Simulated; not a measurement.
Reactions of CH5AlClFSi (`C[SiH2][Al]([F])[Cl]`).

Calculated with an electronic-structure code (gas phase, PBE0-D4/def2-TZVP geometries, no zero-point term in ΔE). CBS: MP2 limit from def2 TZ/QZ plus the TZ coupled-cluster correction, frozen cores. This one scheme is used for every species. DFT in def2-TZVPP. For As, Se outer-core shells are correlated without core-valence functions, which leaves a few kJ/mol of doubt a bond. Scalar relativity is left out up to krypton. One conformer a species, not always the lowest.

```csv
reaction,PBE0-D4 (kcal/mol),MP2/CBS(def2) (kcal/mol),PBE-D4 (kcal/mol),CCSD/CBS(def2) (kcal/mol),CCSD(T)/CBS(def2) (kcal/mol)
`C[SiH2][Al]([F])[Cl]` + `[NH2][AlH][CH]=O` → `[F][Al]([SiH3])[Cl]` + `[CH3][Al]([NH2])[CH]=O`,-1.4,-1.6,-1.5,-1.9,-1.8
`C[SiH2][Al]([F])[Cl]` + `O[AsH][SiH3]` → `C[SiH2][AsH]O` + `[F][Al]([SiH3])[Cl]`,-1.6,-2.0,-1.5,-1.8,-1.9
`C[SiH2][Al]([F])[Cl]` + `BCN[SiH3]` → `BCN[SiH2]C` + `[F][Al]([SiH3])[Cl]`,-1.8,-1.8,-1.8,-2.0,-2.0
`C[SiH2][Al]([F])[Cl]` + `C[SeH]` → `C[Se][Al]([F])[Cl]` + `C[SiH3]`,-23.3,-28.6,-22.0,-25.9,-25.9
```

Largest T1 diagnostic: 0.015, for `[NH2][AlH][CH]=O`.

Wall times of runs on species here (6 to 15 atoms): PBE-D4/def2-TZVPP single point (11 runs), 0.75 to 3.8 s each; CCSD(T)/def2-TZVPP single point (10 runs), 3.9 s to 18 min each. They ran on 2 to 4 threads of various Arm Neoverse and Intel Xeon processors (where recorded). Some hosts were shared with other jobs. The program was a development build.
